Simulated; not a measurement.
Two isomers of CH10BNSi2: A = `CB(N)[SiH2][SiH3]`, B = `BN([SiH3])[SiH2]C`.

Isolated molecules relaxed with PBE0-D4/def2-TZVP; ΔE leaves out vibrations. CBS: MP2 limit from def2 TZ/QZ plus the TZ coupled-cluster correction, frozen cores. Functionals use def2-TZVPP. B3LYP here is the variant with VWN-RPA as its local correlation; programs differ in this. Each species was taken in one conformer, which may not be the lowest.

Task: Which is lower in electronic energy at CCSD(T)/CBS, and by how much? (Best estimate.)

Result: The calculation gave: B, by 92.6 kJ/mol.

Task: Give E(B) − E(A) in kJ/mol with PBE0-D4, B2PLYP, CCSD/def2-TZVPP, B3LYP, HF/def2-TZVPP, MP2/def2-TZVPP, B3LYP-D4. (Estimate.)

Result: The calculation gave: PBE0-D4 -62.1, B2PLYP -92.1, CCSD/def2-TZVPP -94.1, B3LYP -80.0, HF/def2-TZVPP -118.0, MP2/def2-TZVPP -106.0, B3LYP-D4 -85.8. None reverses the order clearly.

Largest T1 diagnostic: 0.013.

From PBE to PBE0 (25 % exact exchange), in def2-TZVPP and without D4, E(B) − E(A) moves by −13.3 kJ/mol. In def2-TZVPP, CCSD(T) changes the Hartree–Fock value by +27.1 kJ/mol (the triples alone add +3.2 kJ/mol) and MP2 changes it by +12.1 kJ/mol.

Wall times of runs on species here: CCSD(T)/def2-TZVPP single point (2 runs), 5.5 s to 4.4 min each. They ran on 2 to 4 threads of AMD EPYC 7R13 or AMD EPYC 9R45, plus one NVIDIA H100 GPU for one of the runs. Shared hosts and GPUs; development build.
